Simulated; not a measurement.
Reaction (isomerisation): `BC([SiH3])Cl` → `C[SiH2]BCl`

Program: an electronic-structure code. Geometries: PBE0-D4/def2-TZVP. ΔE: electronic, gas phase. CBS: MP2 limit from def2 TZ/QZ plus the TZ coupled-cluster correction, frozen cores. Functionals use def2-TZVPP. Each species was taken in one conformer, which may not be the lowest.

```tsv
level	ΔE (kcal/mol)
PBE-D4	-33.2
BLYP-D4	-31.4
r2SCAN-D4	-33.4
CAM-B3LYP	-32.3
```

Task: What does CCSD(T)/CBS give? (Best estimate.)

Result: Computed: -32.3 kcal/mol. The listed levels differ from it by -0.9, 0.9, -1.1, 0.0 kcal/mol.

Task: What do rigid-rotor, harmonic-oscillator terms from PBE0-D4/def2-TZVP frequencies (298.15 K, 1 bar) make of the CCSD(T)/CBS value? (An estimate is asked.)

Result: The calculation gave: ΔZPE = +2.2 kcal/mol, ΔH = -29.9 kcal/mol, ΔS = 15 J/(mol·K), ΔG = -31.0 kcal/mol. Modes under 50 cm⁻¹ make the entropy rough.

Largest T1 diagnostic among the species: 0.012.

Leaving LDA and LC-ωPBE aside and taking each functional with its dispersion term where it has one, the values, not all of them listed here, spread over 3.3 kcal/mol, from B97M-V to BLYP-D4. LDA lies +1.1 kcal/mol from PBE without D4. At CCSD(T), def2-SVP lies −2.7 kcal/mol from the extrapolated value and def2-TZVPP −0.4 kcal/mol. The D4 term adds +0.8 kcal/mol with B3LYP and +0.3 kcal/mol with PBE0; it sums over pairs of atoms, weighted by their polarisabilities, and B3LYP, whose exchange is more repulsive, gets the larger term.

B3LYP here is the variant with VWN-RPA as its local correlation; programs differ in this.

CCSD(T)/CBS has its own doubt, a few kJ/mol and more with outer-core shells, so smaller differences from it don't rank the levels.

Wall-clock times of runs on species here (10 atoms): BLYP-D4/def2-TZVPP single point (2 runs), 1.6 to 4.9 s each; LC-wPBE/def2-TZVPP single point (2 runs), 2.2 to 6.5 s each; B97M-V/def2-TZVPP single point (2 runs), 6 to 19 s each; PBE0-D4/def2-TZVP vibrational analysis (2 runs), 98 s to 4.4 min each. They ran on 2 threads of Intel Xeon Platinum 8259CL or Intel Xeon Platinum 8581C. The hosts were shared with other jobs. The program was a development build.
